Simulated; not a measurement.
Consider the formal exchange of groups at a Ge–C bond: `[GeH3][CH]1BOB1` + `CC=S` → `C[C](=S)[GeH3]` + `B1CBO1`.

Gas-phase electronic energies from the program, PBE0-D4/def2-TZVP geometries. CCSD(T)/CBS adds triple-zeta CCSD(T) − MP2 to the extrapolated MP2 energy (def2 sets, frozen cores). DFT in def2-TZVPP. B3LYP here is the variant with VWN-RPA as its local correlation; programs differ in this. For Ge outer-core shells are correlated without core-valence functions, which leaves a few kJ/mol of doubt a bond. Scalar relativity is left out up to krypton.

(1) Is it downhill or uphill in electronic energy at CCSD(T)/CBS, and by how much? (Estimate.)

(2) What do these levels give: r2SCAN-D4, B3LYP-D4, PBE, r2SCAN, PBE0, B3LYP, SCS-MP2/def2-TZVPP, CCSD(T)/def2-TZVPP, HF/def2-QZVPP, MP2/def2-QZVPP, HF/CBS(def2), CCSD/CBS(def2)? (Estimate.)

Largest T1 diagnostic among the species: 0.016.

## Answers

(1) The program gave: Uphill: ΔE = +24.2 kJ/mol.

(2) The calculation gave: r2SCAN-D4 23.5, B3LYP-D4 21.5, PBE 21.5, r2SCAN 23.5, PBE0 24.7, B3LYP 22.0, SCS-MP2/def2-TZVPP 26.5, CCSD(T)/def2-TZVPP 26.7, HF/def2-QZVPP 28.2, MP2/def2-QZVPP 25.2, HF/CBS(def2) 28.2, CCSD/CBS(def2) 24.7 kJ/mol.

From PBE to PBE0 (25 % exact exchange), in def2-TZVPP and without D4, ΔE moves by +3.2 kJ/mol.

Wall times of runs on species here (7 to 11 atoms): PBE0-D4/def2-TZVPP single point (4 runs), 1 to 3.1 s each; PBE0-D4/def2-TZVP vibrational analysis (3 runs), 28 to 98 s each. They ran on 2 to 4 threads of various Arm Neoverse and Intel Xeon processors. The hosts were shared, so the times are rough. The program was a development build.
